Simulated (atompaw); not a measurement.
# Plane-wave convergence, PAW (atompaw) potential for gallium (Ga)

gallium, PAW, made with atompaw 4.2.0.5 (LDA (PW92), scalar-relativistic). Core [Ar] 3d10, reference 4s2 4p0.5 (charge +0.5). Waves: 4s (bound): rc 2.35 bohr; 4s channel at 0.25 Ry: rc 1.90 bohr; 4p (bound): rc 2.30 bohr; 4p channel at 0.5 Ry: rc 2.35 bohr; 4d channel at 0.1 Ry: rc 2.35 bohr; 4d channel at 1.2 Ry: rc 2.35 bohr. Local part: bessel scheme, radius 1.75 bohr. Core correction: smooth core density matched at 1.70 bohr. Augmentation charge: sinc compensation charge, radius 2.25 bohr; PAW radius 2.35 bohr; waves and projectors: custom polynom vanderbiltortho.

The pseudo-atom Hamiltonian at the reference potential is diagonalised in spherical Bessel functions j_l(qr) that vanish at 20 bohr, with q² up to the cutoff. All-electron valence levels (Ry): 4s -0.9332, 4p -0.4276.

Q: How do the lowest levels (Ry) of each channel move with the cutoff, and are there ghosts?

A:

```json
{"cutoff (Ry)": "8", "s #1": "-0.9327", "s #2": "-0.1423", "p #1": "-0.4275", "p #2": "-0.0650", "p #3": "0.0401", "d #1": "-0.0467", "f #1": "0.0324", "Σ f·Δε (mRy)": "1.1"}
{"cutoff (Ry)": "10", "s #1": "-0.9331", "s #2": "-0.1432", "p #1": "-0.4275", "p #2": "-0.0650", "p #3": "0.0401", "d #1": "-0.0467", "f #1": "0.0324", "Σ f·Δε (mRy)": "0.2"}
{"cutoff (Ry)": "12", "s #1": "-0.9332", "s #2": "-0.1436", "p #1": "-0.4275", "p #2": "-0.0650", "p #3": "0.0401", "d #1": "-0.0467", "f #1": "0.0324", "Σ f·Δε (mRy)": "0.1"}
{"cutoff (Ry)": "15", "s #1": "-0.9332", "s #2": "-0.1437", "p #1": "-0.4276", "p #2": "-0.0650", "p #3": "0.0401", "d #1": "-0.0467", "f #1": "0.0324", "Σ f·Δε (mRy)": "0.1"}
{"cutoff (Ry)": "400", "s #1": "-0.9332", "s #2": "-0.1437", "p #1": "-3.9120", "p #2": "-0.4276", "p #3": "-0.0650", "d #1": "-0.5515", "f #1": "0.0324", "Σ f·Δε (mRy)": "0.0"}
```

Result: ghost states, extra bound levels that the all-electron valence spectrum of the same l lacks: p at -53.2 eV, d at -7.5 eV (a true bound ghost makes a file unfit for plane-wave use); 10 mRy is reached at 6 Ry and 1 mRy at 10 Ry.

The atompaw run behind this needed 3.5 s of wall time on one thread (processor not recorded).
